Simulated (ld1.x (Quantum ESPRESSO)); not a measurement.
## Scattering properties, TM semilocal potential for erbium (Er)

| Quantity | Value |
| --- | --- |
| Element | erbium (Er) |
| Generator | ld1.x (Quantum ESPRESSO) 7.5 |
| Type | norm-conserving Troullier–Martins (semilocal form) |
| Functional | PBEsol |
| Relativity | scalar-relativistic |
| Frozen core | [Xe] |
| Valence charge | 14 |
| Reference configuration | 4f12 5d0 6s2 6p0 |
| Partial waves | 6p (bound, empty): rc 3.10 bohr; 5d (bound, empty): rc 2.85 bohr; 4f (bound): rc 0.60 bohr; 6s (bound): rc 3.05 bohr |
| Local potential | the s channel |
| Core correction | Bessel-smoothed model core inside 0.35 bohr |

The phase is arctan(r·u′/u) with u = r·R(r), unwrapped; energies in Ry, scanned from -2 to 5 Ry. A pole is an energy at which the radial function vanishes at the test radius. The pseudo phase is shifted by a multiple of π to meet the all-electron one at the reference energy, and phase errors are pseudo minus all-electron; the curves can meet again beyond the range given. Levels narrower than the energy grid can be missing from the lists of poles.

```
channel  radius (bohr)  reference energy (Ry)  poles, all-electron  poles, pseudo  unbroken range about the reference energy with phases within 0.05 rad  phase error 1 Ry above the reference energy (rad)
      s           3.36                  -0.28                 1.19     1.06, 4.24                                                              below 1.6                                             -0.015
      p           3.36                  -0.08          -1.90, 2.24     0.98, 3.96                                                            -1.6 to 0.2                                             -0.343
      d           3.36                  -0.07           0.42, 4.20     0.42, 4.25                                                              below 1.7                                             +0.004
      f           3.36                  -0.23          -0.22, 2.73    -0.22, 2.73                                       not even at the reference energy                                             +0.000
```

A Bessel basis up to 400 Ry misses an occupied level by 0.29 Ry, so cutoffs and ghosts were not judged.

Phases in the s channel:

| E (Ry) | all-electron | pseudo |
| --- | --- | --- |
| -2.00 | 1.318 | 1.315 |
| -1.76 | 1.293 | 1.290 |
| -1.52 | 1.260 | 1.256 |
| -1.28 | 1.213 | 1.209 |
| -1.04 | 1.141 | 1.138 |
| -0.80 | 1.019 | 1.016 |
| -0.56 | 0.770 | 0.767 |
| -0.32 | 0.172 | 0.172 |
| -0.08 | -0.698 | -0.702 |
| 0.16 | -1.147 | -1.155 |
| 0.40 | -1.341 | -1.352 |
| 0.64 | -1.446 | -1.459 |
| 0.88 | -1.512 | -1.530 |
| 1.12 | -1.560 | -1.583 |
| 1.36 | -1.598 | -1.630 |
| 1.60 | -1.632 | -1.678 |
| 1.84 | -1.665 | -1.735 |
| 2.08 | -1.699 | -1.817 |
| 2.32 | -1.737 | -1.971 |
| 2.56 | -1.786 | -2.412 |
| 2.80 | -1.852 | -3.696 |
| 3.04 | -1.955 | -4.311 |
| 3.28 | -2.146 | -4.497 |
| 3.52 | -2.576 | -4.586 |
| 3.76 | -3.422 | -4.640 |
| 4.00 | -4.040 | -4.680 |
| 4.24 | -4.302 | -4.713 |
| 4.48 | -4.431 | -4.742 |
| 4.72 | -4.506 | -4.772 |
| 4.96 | -4.556 | -4.806 |

Timing: the run behind this took 2.6 s (wall time) on one thread (processor not recorded).
